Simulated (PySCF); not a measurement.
Ga(H)2(F)(NH3) (FGaH₅N), SMILES N.[GaH2][F] (of its parts, which are bonded in the computed structure), neutral, multiplicity 1. Atoms are numbered in the order given.

```xyz
8

Ga    -0.3978     0.3366     0.0000
H     -1.0703     0.5315     1.4074
H     -1.0703     0.5315    -1.4074
F      1.3570     0.7295     0.0000
N      0.1753    -1.7128     0.0000
H     -0.0791    -2.2495    -0.8282
H     -0.0791    -2.2495     0.8282
H      1.1896    -1.5759     0.0000
```

Geometry: PBE0-D3(BJ)/def2-SVP.

Calculation: PBE0/pcSseg-1 (PySCF).

GIAO shieldings, no solvent; atoms alike by connectivity are averaged. δ = σ(ref) − σ: ¹H against TMS (σ = 31.56 ppm); ¹⁹F against CFCl3 (σ = 167.2 ppm); ¹⁵N against NH3 (σ = 267.4 ppm), references at their B3LYP-D3(BJ)/def2-TZVP geometries, non-relativistic.

Computed chemical shifts:
| nucleus | atoms | count | δ (ppm) |
|---|---|---|---|
| ¹H | H2, H3 | 2 | 4.87 |
| ¹H | H6, H7, H8 | 3 | 2.37 |
| ¹⁹F | F4 | 1 | -207.1 |
| ¹⁵N | N5 | 1 | 37.4 |
